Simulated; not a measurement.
Minus the highest occupied eigenvalue as an estimate of the ionisation energy, Es40+ to Es59+. The LB94 potential has the -1/r tail that LDA and GGA lack but no energy functional. Calculated with a radial shooting solver on a logarithmic mesh with Libxc functionals: non-relativistic Kohn-Sham, LB94 model potential, spin-polarised, spherical densities, point nucleus; open shells are filled with parallel spins first (spin-orbit coupling, left out, can overturn this in heavy ions); relativity is left out, which matters for an element this heavy.

species,configuration,HOMO,-e(HOMO) (eV),<r> (bohr),"IE, NIST (eV)",kind
Es40+,[Kr] 4d10 4f13,4f down,1925.1,0.292,1780,theory
Es41+,[Kr] 4d10 4f12,4f down,1999.3,0.289,1870,theory
Es42+,[Kr] 4d10 4f11,4f down,2074.5,0.286,1950,theory
Es43+,[Kr] 4d10 4f10,4f down,2150.6,0.284,2040,theory
Es44+,[Kr] 4d10 4f9,4f down,2227.7,0.281,2130,theory
Es45+,[Kr] 4d10 4f8,4f down,2305.7,0.279,2220,theory
Es46+,[Kr] 4d10 4f7,4f up,2399.2,0.277,2300,theory
Es47+,[Kr] 4d10 4f6,4f up,2479.8,0.274,2410,theory
Es48+,[Kr] 4d10 4f5,4f up,2561.3,0.272,2490,theory
Es49+,[Kr] 4d10 4f4,4f up,2643.8,0.270,2580,theory
Es50+,[Kr] 4d10 4f3,4f up,2727.2,0.268,2680,theory
Es51+,[Kr] 4d10 4f2,4f up,2811.5,0.266,2760,theory
Es52+,[Kr] 4d10 4f1,4f up,2896.6,0.264,2850,theory
Es53+,[Kr] 4d10,4d,3299.0,0.291,3294,theory
Es54+,[Kr] 4d9,4d down,3377.2,0.289,3370,theory
Es55+,[Kr] 4d8,4d down,3455.9,0.288,3449,theory
Es56+,[Kr] 4d7,4d down,3535.1,0.286,3535,theory
Es57+,[Kr] 4d6,4d down,3614.8,0.285,3616,theory
Es58+,[Kr] 4d5,4d up,3707.3,0.284,3694,theory
Es59+,[Kr] 4d4,4d up,3788.6,0.282,3866,theory

Reference values: NIST Atomic Spectra Database (exp. = measured, semi-emp. = semi-empirical, theory = theoretical value adopted there). Relativity is left out here, which matters for elements this heavy. Open shells are spherical and high-spin; term and fine-structure splittings are not resolved.

Timing: 20 timed runs behind this took 0.18 to 0.22 s of wall time each (median 0.21 s), on one thread (processor not recorded).
